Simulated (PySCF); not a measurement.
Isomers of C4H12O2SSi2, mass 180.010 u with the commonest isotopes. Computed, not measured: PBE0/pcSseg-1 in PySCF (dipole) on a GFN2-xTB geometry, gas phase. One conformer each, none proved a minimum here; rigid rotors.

Problem. Order these by dipole moment, largest first.
A. `[CH3:1][S@@:2](=[O:3])[C:4]([SiH3:5])([SiH3:6])[CH2:7][CH:8]=[O:9]` with C1–S2–C4–Si5 -55°, S2–C4–C7–C8 -69°, C4–C7–C8–O9 -17°
B. `[CH3:1][CH2:2][C@:3]1([S:4][SiH3:5])[CH2:6][O:7][SiH2:8][O:9]1` with C1–C2–C3–S4 61°, C2–C3–S4–Si5 91°
C. `[CH3:1][O:2][Si@@H:3]([OH:4])/[CH:5]=[CH:6]/[SiH2:7][S:8][CH3:9]` with C1–O2–Si3–O4 60°, O2–Si3–O4–H 67°, O2–Si3–C5–C6 -153°, C5–C6–Si7–S8 -94°, C6–Si7–S8–C9 57°

Solution. C (2.34 D), B (1.66 D), A (1.44 D).

Problem. Order these by rotational constant B, largest first.
A. `[CH3:1][CH2:2][C@:3]1([S:4][SiH3:5])[CH2:6][O:7][SiH2:8][O:9]1` with C1–C2–C3–S4 61°, C2–C3–S4–Si5 91°
B. `[CH3:1][S@@:2](=[O:3])[C:4]([SiH3:5])([SiH3:6])[CH2:7][CH:8]=[O:9]` with C1–S2–C4–Si5 -55°, S2–C4–C7–C8 -69°, C4–C7–C8–O9 -17°
C. `[CH3:1][O:2][Si@@H:3]([OH:4])/[CH:5]=[CH:6]/[SiH2:7][S:8][CH3:9]` with C1–O2–Si3–O4 60°, O2–Si3–O4–H 67°, O2–Si3–C5–C6 -153°, C5–C6–Si7–S8 -94°, C6–Si7–S8–C9 57°

Solution. A (970.9 MHz), B (908.4 MHz), C (389.2 MHz).

Problem. Order these by radius of gyration √(Σ m r²/M), largest first.
A. `[CH3:1][O:2][Si@@H:3]([OH:4])/[CH:5]=[CH:6]/[SiH2:7][S:8][CH3:9]` with C1–O2–Si3–O4 60°, O2–Si3–O4–H 67°, O2–Si3–C5–C6 -153°, C5–C6–Si7–S8 -94°, C6–Si7–S8–C9 57°
B. `[CH3:1][S@@:2](=[O:3])[C:4]([SiH3:5])([SiH3:6])[CH2:7][CH:8]=[O:9]` with C1–S2–C4–Si5 -55°, S2–C4–C7–C8 -69°, C4–C7–C8–O9 -17°
C. `[CH3:1][CH2:2][C@:3]1([S:4][SiH3:5])[CH2:6][O:7][SiH2:8][O:9]1` with C1–C2–C3–S4 61°, C2–C3–S4–Si5 91°

Solution. A (2.875 Å), C (2.163 Å), B (2.098 Å).

| SMILES | point group | Ia (u·Å²) | Ib (u·Å²) | Ic (u·Å²) | κ | μa (D) | μb (D) | μc (D) |
| --- | --- | --- | --- | --- | --- | --- | --- | --- |
| CC[C@]1(S[SiH3])CO[SiH2]O1 | C1 | 415.74 | 520.52 | 748.20 | 0.09 | 0.65 | 0.33 | 1.49 |
| C[S@@](=O)C([SiH3])([SiH3])CC=O | C1 | 414.95 | 556.36 | 613.80 | -0.57 | 0.48 | 1.27 | 0.48 |
| CO[Si@@H](O)/C=C/[SiH2]SC | C1 | 279.03 | 1298.66 | 1397.20 | -0.96 | 1.98 | 1.22 | 0.29 |

Cost: 3 timed runs behind this (PBE0/pcSseg-1 NMR shielding; inputs of 21 atoms) took 40 s to 2.5 min of wall time each, on one thread of various Arm Neoverse and Intel Xeon processors. The hosts were shared with other jobs, which can slow a run.
